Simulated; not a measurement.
`[AlH2][O]CS[SiH3]` → `C[SiH](S)[AlH][OH]`  (isomerisation)

Isolated molecules relaxed with PBE0-D4/def2-TZVP; ΔE leaves out vibrations. CCSD(T)/CBS adds triple-zeta CCSD(T) − MP2 to the extrapolated MP2 energy (def2 sets, frozen cores). DFT in def2-TZVPP. B3LYP here is the variant with VWN-RPA as its local correlation; programs differ in this. One conformer a species, not always the lowest. Close contacts that the SMILES don't draw, and that count in the energies: S···Al 2.50 Å in `[AlH2][O]CS[SiH3]`; Al···S 2.63 Å in `C[SiH](S)[AlH][OH]`.

```csv
level,ΔE (kJ/mol),difference from CCSD(T)/CBS
PBE-D4,-123.0,-1.6
r2SCAN-D4,-120.6,0.8
B3LYP-D4,-113.6,7.8
ωB97X-V,-111.4,10.0
ωB97M-V,-116.6,4.8
PBE,-127.1,-5.7
r2SCAN,-121.4,0.0
B3LYP,-120.4,1.0
SCS-MP2/def2-TZVPP,-114.1,7.3
CCSD/def2-TZVPP,-121.1,0.3
CCSD(T)/def2-TZVPP,-119.8,1.6
HF/def2-QZVPP,-102.9,18.5
MP2/def2-QZVPP,-122.6,-1.2
HF/CBS(def2),-102.7,18.7
MP2/CBS(def2),-123.7,-2.3
CCSD/CBS(def2),-122.7,-1.3
CCSD(T)/CBS,-121.4,0
```

Largest T1 diagnostic among the species: 0.013.

The D4 term adds +6.7 kJ/mol with B3LYP and +3.2 kJ/mol with PBE0; it sums over pairs of atoms, weighted by their polarisabilities, and B3LYP, whose exchange is more repulsive, gets the larger term. In def2-TZVPP, CCSD(T) changes the Hartree–Fock value by −15.9 kJ/mol (the triples alone add +1.2 kJ/mol) and MP2 changes it by −18.1 kJ/mol.

CCSD(T)/CBS has its own doubt, a few kJ/mol and more with outer-core shells, so smaller differences from it don't rank the levels.

Wall-clock times of runs on species here (12 atoms): PBE-D4/def2-TZVPP single point (2 runs), 3.3 to 3.8 s each; B3LYP-D4/def2-TZVPP single point (2 runs), 7 to 8 s each; wB97M-V/def2-TZVPP single point (2 runs), 16 to 18 s each; CCSD(T)/def2-TZVPP single point (2 runs), 3.7 to 4.1 min each. They ran on 4 threads of Arm Neoverse V1 or Arm Neoverse V2. The hosts were shared with other jobs. The program was a development build.
